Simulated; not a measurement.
Reactions of CH₃AuS (`C[S][Au]`).

Gas-phase electronic energies from the program, PBE0-D4/def2-TZVP geometries. CCSD(T)/CBS adds triple-zeta CCSD(T) − MP2 to the extrapolated MP2 energy (def2 sets, frozen cores). This one scheme is used for every species. Elements past krypton have def2 core potentials. For Au, Br outer-core shells are correlated without core-valence functions, which leaves a few kJ/mol of doubt a bond. Scalar relativity is left out up to krypton. Each species was taken in one conformer, which may not be the lowest.

Task: Order these by ΔE at CCSD(T)/CBS, lowest first. (Best estimate.)
A. `C[S][Au]` + H–F → `[F][Au]` + CH₃SH
B. `C[S][Au]` + `C=C([SiH3])Br` → `[Br][Au]` + `C=C([SiH3])SC`
C. `C[S][Au]` + `CC(N)S` → `[SH][Au]` + `CSC(C)N`
D. `C[S][Au]` + `N[Si](O)(F)F` → `CO[Si](N)(F)F` + `[SH][Au]`
E. `C[S][Au]` + `[SH][Au]` → `[Au][Au]` + `CSS`
F. `C[S][Au]` + `CNC` → `C[N](C)[Au]` + CH₃SH
G. `C[S][Au]` + `C=C([SiH3])OC` → `C[O][Au]` + `C=C([SiH3])SC`
H. `C[S][Au]` + `[BH2][Al]([CH3])[CH3]` → `[BH2][Al]([CH3])[CH2]C` + `[SH][Au]`

Result: B (-31.3 kJ/mol), C (-22.5 kJ/mol), H (+3.4 kJ/mol), E (+11.4 kJ/mol), D (+42.7 kJ/mol), F (+111.1 kJ/mol), G (+133.4 kJ/mol), A (+168.0 kJ/mol).

Largest T1 diagnostic: 0.033, for `C[O][Au]`, so its coupled-cluster energy is less sure.

Wall-clock times of runs on species here (2 to 15 atoms): PBE0-D4/def2-TZVP relaxation (20 runs), 0.76 s to 2.5 min each; PBE0-D4/def2-TZVP vibrational analysis (15 runs), 1.2 s to 3.2 min each. They ran on 2 to 4 threads of various AMD EPYC, Arm Neoverse and Intel Xeon processors (where recorded). Some hosts were shared, and the program was a development build.
